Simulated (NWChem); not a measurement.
Molecule: InPH6; SMILES of its parts P.[InH3]

```xyz
8

In     0.0013    -0.7907    -0.0268
H      1.5496    -0.9044     0.7585
H     -1.4476    -0.8936     0.9309
H     -0.0988    -1.0238    -1.7483
P      0.0023     2.0320    -0.1630
H      1.0346     2.7034    -0.8690
H      0.0685     2.7937     1.0328
H     -1.0974     2.7076    -0.7537
```
Atoms are numbered in this order, from 1.

Computed with NWChem. STO-3G and 3-21G are far too small for this property and stand as cheap habits. All runs use the structure optimised with PBE0/def2-SVP. def2 effective core potentials on In; no spin-orbit coupling. Field at 589 nm.

```csv
level,isotropic polarisability (bohr³),anisotropy (bohr³),relative time
"B3LYP/STO-3G (all-electron, non-relativistic)",29.7,14.5,1
B3LYP/def2-SVP (core potentials),64.3,13.7,2
B3LYP/def2-SVPD (core potentials),80.6,18.1,4
```

Times are rough ratios from one shared machine.
